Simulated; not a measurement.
Values are calculated unless marked as measured or tabulated.
Q: Coulomb parameter of the 6d shell of neutral rutherfordium in the model configuration [Rn] 5f14 6d2.5 7s1.5, as a second difference U = [E(n + 0.25) + E(n - 0.25) - 2 E(n)] / (0.25)^2 with all orbitals relaxed. "Bare": the charge of the atom changes with n. "Screened": the 7s shell takes up the change at fixed total charge, which measures U(6d,6d) + U(7s,7s) - 2 U(6d,7s). Level of theory: Dirac Kohn-Sham, LDA (Slater exchange, Perdew-Wang correlation), spin-unpolarised, spherical densities, finite nucleus; open shells are shared between the two j in proportion to 2j + 1; Fermi nuclear charge, rms radius 5.95 fm (estimated from 0.836 A^(1/3) + 0.57 fm) (a radial shooting solver on a logarithmic mesh with Libxc functionals). Estimate both.

A: U(bare) = 5.890 eV, U(screened by 7s) = 0.122 eV. The step up makes a negative ion, whose loosely bound charge lowers the bare value.

Time and hardware: 5 timed runs behind this took 0.21 to 0.22 s of wall time each (median 0.22 s), on one thread (processor not recorded).
